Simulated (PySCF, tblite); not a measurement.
Isomers of C5H7ClFO2 (doublet state), one GFN2-xTB conformer each. Single-point energies are computed at B3LYP/pcH-1 (PySCF, gas phase, no added dispersion term), electronic only. GFN2-xTB treats the open shell by occupation alone, and not every SCF solution was tested for stability.

```tsv
SMILES	GFN2-xTB relative energy (kJ/mol)
F[C@@]1(CCCl)CO[CH]O1	0.0
O[C](/C=C/Cl)COCF	40.7
F[C@]1([CH]CCl)COCO1	24.4
F[C@@]1(CCCl)[CH]OCO1	8.1
```

Conformers: `[F:1][C@@:2]1([CH2:3][CH2:4][Cl:5])[CH2:6][O:7][CH:8][O:9]1` (doublet state) with F1–C2–C3–C4 -60°, C2–C3–C4–Cl5 -179°, F1–C2–C6–O7 100°, C2–C6–O7–C8 14°, C6–O7–C8–O9 -9°, O7–C8–O9–C2 -1°; `[OH:1][C:2](/[CH:3]=[CH:4]/[Cl:5])[CH2:6][O:7][CH2:8][F:9]` (doublet state) with H–O1–C2–C3 179°, O1–C2–C3–C4 -179°, O1–C2–C6–O7 -4°, C2–C6–O7–C8 -179°, C6–O7–C8–F9 -68°; `[F:1][C@:2]1([CH:3][CH2:4][Cl:5])[CH2:6][O:7][CH2:8][O:9]1` (doublet state) with F1–C2–C3–C4 -35°, C2–C3–C4–Cl5 -86°, F1–C2–C6–O7 -119°, C2–C6–O7–C8 26°, C6–O7–C8–O9 -39°, O7–C8–O9–C2 36°; `[F:1][C@@:2]1([CH2:3][CH2:4][Cl:5])[CH:6][O:7][CH2:8][O:9]1` (doublet state) with F1–C2–C3–C4 -61°, C2–C3–C4–Cl5 -179°, F1–C2–C6–O7 99°, C2–C6–O7–C8 3°, C6–O7–C8–O9 12°, O7–C8–O9–C2 -23°.

Question: What does B3LYP/pcH-1 give for the same structures?

Answer: 
```
               SMILES  B3LYP/pcH-1 E (Eh)  B3LYP/pcH-1 (kJ/mol)  GFN2-xTB (kJ/mol)  point group
F[C@@]1(CCCl)[CH]OCO1          -905.19906                   0.0                8.1           C1
F[C@@]1(CCCl)CO[CH]O1          -905.19766                   3.7                0.0           C1
    O[C](/C=C/Cl)COCF          -905.19660                   6.5               40.7           C1
 F[C@]1([CH]CCl)COCO1          -905.19231                  17.7               24.4           C1
```

GFN2-xTB puts F[C@@]1(CCCl)CO[CH]O1 lowest instead; measured from each level's own lowest isomer, the values differ by up to 34.2 kJ/mol (O[C](/C=C/Cl)COCF: 40.7 against 6.5). Neighbours under 21 kJ/mol apart (F[C@@]1(CCCl)[CH]OCO1 and F[C@@]1(CCCl)CO[CH]O1; F[C@@]1(CCCl)CO[CH]O1 and O[C](/C=C/Cl)COCF; O[C](/C=C/Cl)COCF and F[C@]1([CH]CCl)COCO1) can change places with a better method, another conformer or zero-point energy.

Question: What happens when harmonic zero-point energies from GFN2-xTB frequencies are added?

Answer: 
```tsv
SMILES	ZPE (kJ/mol)	electronic (kJ/mol)	with ZPE (kJ/mol)
F[C@@]1(CCCl)[CH]OCO1	298.8	0.0	0.0
F[C@@]1(CCCl)CO[CH]O1	300.7	3.7	5.5
O[C](/C=C/Cl)COCF	294.7	6.5	2.4
F[C@]1([CH]CCl)COCO1	298.1	17.7	17.0
```

The zero-point energies span 6.0 kJ/mol. The lowest isomer stays, but the order above it changes.

Wall time of the runs with 16 atoms in the input: PySCF (4 runs), 95 s to 2.2 min each. They ran on one thread of Arm Neoverse V2. Each time covers all that its run computed. The hosts were shared, so the times are rough.
